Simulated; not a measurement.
In(NHMe2)Me3 (C5H16InN). Charge 0, multiplicity 3. Geometry PBE-D4/def2-SVP, that of the neutral singlet; atoms count from 1.

```xyz
23

In   -1.0183   -0.5852    0.1246
N     1.2846    0.2722    0.0178
C     1.4767    1.4081    0.9248
C     1.6712    0.5594   -1.3672
H     1.8299   -0.5303    0.3609
H     1.2062    1.1111    1.9562
H     0.8025    2.2345    0.6218
H     2.5231    1.7938    0.9187
H     2.7263    0.9094   -1.4576
H     1.5371   -0.3482   -1.9867
H     1.0082    1.3493   -1.7738
C    -1.9762    1.1858   -0.7735
H    -3.0802    1.0789   -0.7500
H    -1.6762    1.3193   -1.8328
H    -1.7214    2.1096   -0.2141
C    -1.0589   -0.8320    2.3170
H    -0.1490   -1.3539    2.6797
H    -1.9329   -1.4431    2.6221
H    -1.1352    0.1458    2.8345
C    -0.6279   -2.3528   -1.1380
H     0.2997   -2.8744   -0.8223
H    -0.5295   -2.0756   -2.2074
H    -1.4597   -3.0818   -1.0546
```

In the def2 sets In takes a core potential; there is no spin–orbit coupling. At PBE0-D4/def2-TZVP a singlet of charge 0 lies 5.31 eV below the triplet at the same geometry.

Estimate the Mulliken populations from the PBE0/def2-TZVP orbitals of the program.


```tsv
atom	charge (e)	spin (α − β)
In1	0.11	0.99
N2	-0.33	-0.01
C3	-0.30	-0.02
C4	-0.28	-0.03
H5	0.20	0.05
H6	0.15	0.02
H7	0.14	0.01
H8	0.13	0.00
H9	0.13	0.01
H10	0.12	0.04
H11	0.15	0.01
C12	-0.57	0.00
H13	0.14	0.03
H14	0.09	0.04
H15	0.09	0.05
C16	-0.46	0.09
H17	0.07	0.06
H18	0.15	0.02
H19	0.10	0.06
C20	-0.10	0.30
H21	0.03	0.14
H22	0.09	0.10
H23	0.14	0.06
```
Mulliken values depend strongly on the basis.

Where does the spin sit?

Summed by element: In 0.99, N -0.01, C 0.34, H 0.69, of 2 unpaired in all. Largest on single atoms: In1 0.99, C20 0.30, H21 0.14.

And the Mayer bond orders between heavy atoms (over 0.3)?

In1–C12 0.46 (2.20 Å); N2–C3 0.97 (1.47 Å); N2–C4 0.97 (1.47 Å).
